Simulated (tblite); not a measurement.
C₄H₁₂PSi (charge -1).
Z-matrix (Å and degrees, GFN2-xTB geometry), rows numbered from 1:
```
C 
Si  1  1.9169
C   2  1.9124  1  108.48
C   2  1.9272  1  105.11  3   114.03
C   2  1.8938  1  112.55  3  -123.26
P   5  1.8815  2  110.89  1    65.01
H   1  1.0880  2  112.23  3   -51.25
H   1  1.0872  2  111.48  3  -172.40
H   1  1.0848  2  109.25  3    68.71
H   3  1.0871  2  111.84  1   156.18
H   3  1.0852  2  107.90  1   -85.25
H   3  1.0875  2  112.66  1    34.36
H   4  1.0860  2  110.67  1   -58.49
H   4  1.0857  2  111.70  1    61.36
H   4  1.0856  2  111.53  1  -178.28
H   5  1.0924  2  110.70  1  -178.49
H   5  1.0923  2  112.99  1   -57.96
H   6  1.3665  5   93.50  2   -68.04
```

Calculated harmonic vibrations of the isolated species, GFN2-xTB (tblite), most abundant isotopes, no scaling. This tight-binding method is rough: wavenumbers can miss measured ones by several per cent, in bad cases by 10 to 20. Modes of hydrogen on phosphorus can be 10 to 20 % off. One conformer, not necessarily the lowest.

Harmonic wavenumbers (cm⁻¹): 45.7, 95.2, 97.1, 106.2, 114.5, 155.1, 165.9, 193.1, 195.9, 223.5, 268.2, 588.2, 636.4, 675.1, 697.2, 725.5, 747.5, 771.4, 783.7, 791.3, 832.0, 845.8, 878.6, 896.6, 1066.9, 1140.0, 1354.4, 1357.2, 1365.3, 1446.0, 1489.3, 1493.2, 1496.3, 1500.8, 1516.7, 1517.9, 2328.7, 2903.3, 2935.9, 3004.4, 3010.9, 3019.1, 3019.9, 3028.0, 3035.1, 3038.0, 3049.7, 3054.7.

A = 3036, B = 1269, C = 1260 MHz; mass 119.045 u (most abundant isotopes); point group C1, symmetry number 1.

**Question.** Zero-point energy?

**Answer.** ½Σν̃ = 31851 cm⁻¹ = 91.07 kcal/mol.

**Question.** Entropy at 200 K, 1 bar (ideal gas, RRHO, classical rotation)?

**Answer.** Translation 38.28, rotation 27.39, vibration 24.34: S = 90.0 cal/(mol K).

**Question.** And Cp and H(200 K) − H(0)?

**Answer.** Cp = 31.24 cal/(mol K), of which vibrations give 23.29 (their classical limit is 48 R = 95.4); H(200 K) − H(0) = 4.22 kcal/mol without the zero-point energy, 2.63 from vibrations.

**Question.** How do the functions run with temperature in this model?

**Answer.** 
```
 T (K)  S (cal/(mol K))  Cp (cal/(mol K))  H − H(0) (kcal/mol)  G − H(0) (kcal/mol)  ln q(vib)
    50             58.3              15.2                 0.52                -2.39       0.56
   100             71.5              22.9                 1.50                -5.65       2.16
298.15            104.1              39.7                 7.70               -23.33       8.73
373.15            113.6              45.8                10.91               -31.50      10.93
   500            128.3              54.7                17.31               -46.86      14.45
   750            153.1              67.6                32.70               -82.15      20.78
  1000            173.9              76.7                50.81              -123.10      26.46
```

q(vib) and H(0) count from the zero-point level.

**Question.** Which modes carry the vibrational entropy at 200 K?

**Answer.** 45.7 cm⁻¹: 4.21; 95.2 cm⁻¹: 2.78; 97.1 cm⁻¹: 2.74; 106.2 cm⁻¹: 2.57; 114.5 cm⁻¹: 2.43; 155.1 cm⁻¹: 1.87 cal/(mol K); the other 42 give 7.75 together.

Hindered rotation and anharmonicity are outside this model. Other conformers, if any are populated, would add a mixing term that is left out. The structure is chiral; the term R ln 2 for an equal mix with its mirror image is left out.

The GFN2-xTB harmonic vibrations run behind this (18 atoms in its input) took 0.69 s on one thread of Arm Neoverse V1, with a peak memory of 0.18 GiB. The host was shared with other jobs, which can slow a run.
